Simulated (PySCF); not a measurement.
# Structure revision by computed shifts

A compound C$_{7}$H$_{10}$OSi gives the data below (simulated from a calculation) and was assigned the structure `C=CCC1=CC(=O)[SiH2]C1`.

$^{13}$C{$^{1}$H} NMR (computed): δ 224.1 (C), 194.0 (C), 175.0 (CH), 149.4 (CH), 120.5 (CH2), 52.1 (CH), 21.7 (CH3).

$^{1}$H NMR (300 MHz, computed): δ 8.67 (m, 1H), 6.72 (m, 1H), 5.35 (m, 1H), 5.24 (m, 1H), 5.21 (m, 1H), 5.18 (m, 1H), 3.06 (m, 1H), 1.41 (d, 3H).

Equivalent nuclei averaged, a single conformation, no solvent, non-relativistic. Geometry: GFN2-xTB; σ from GIAO-PBE0/pcSseg-1; PySCF.

Scale: $^{1}$H (σref 31.72), $^{13}$C (σref 186.93) vs TMS (reference shieldings calculated alike).

Q: Compare with the shifts computed for the proposed structure, pairing carbons in order of shift.

A: Atoms are numbered as in `[CH2:1]=[CH:2][CH2:3][C:4]1=[CH:5][C:6](=[O:7])[SiH2:8][CH2:9]1`; H(Xn) means a hydrogen on atom n.

```
atom  computed for proposal  given list  difference
  C6                  235.7       224.1       +11.6
  C4                  184.3       194.0        -9.7
  C5                  147.8       175.0       -27.2
  C2                  145.3       149.4        -4.1
  C1                  125.9       120.5        +5.4
  C3                   50.0        52.1        -2.1
  C9                   15.3        21.7        -6.4
```

The rms difference is 12.3 ppm and the largest -27.2 ppm at C5 (α carbon of a C=C–C=O unit). The carbon types in order of shift don't match either: C, C, CH, CH, CH2, CH2, CH2 for the proposal against C, C, CH, CH, CH2, CH, CH3 in the data. The proposal doesn't fit.

Q: Which isomer fits?

A: SMILES C(=C)[C@H](C)C1=C[SiH2]C1=O.

- Carbon types of the structure: 2 × C, 3 × CH, 1 × CH2, 1 × CH3, leaving 2 H on heteroatoms.
- δC 175.0: β carbon of a C=C–C=O unit; conjugation with the carbonyl draws π density from the β position.
- δC 149.4: alkene CH; as expected for a trigonal carbon in a double bond.
- δC 120.5: terminal =CH2 carbon; the olefinic region.
- δH 8.67: hydrogen on a β carbon of a C=C–C=O unit.

Other isomers checked: C=C(C#C[SiH2]C)C(C)=O (rms 32.4 ppm).

The data come from this structure; uniqueness wasn't tested.

Shifts are as computed. Against solution values, carbons near 30 ppm lie about +3 ppm off and those near 130 ppm about +5 ppm. Of 1211 compounds with measured shifts, 218 miss one by over three times the rms of a fit or turn the order of signals round; such compounds aren't used in these exercises. No couplings were computed; multiplicities are counted from neighbouring protons, with m where these are inequivalent, close in shift, in a saturated or five-membered ring or joined by F or P, and br s for small geminal =CH2 splittings.

Timing: 3 timed runs behind this (PBE0/pcSseg-1 NMR shielding; inputs of 19 atoms) needed 35 to 91 s of wall time each, on one thread of various Arm Neoverse and Intel Xeon processors. The hosts were shared, so the times are rough.
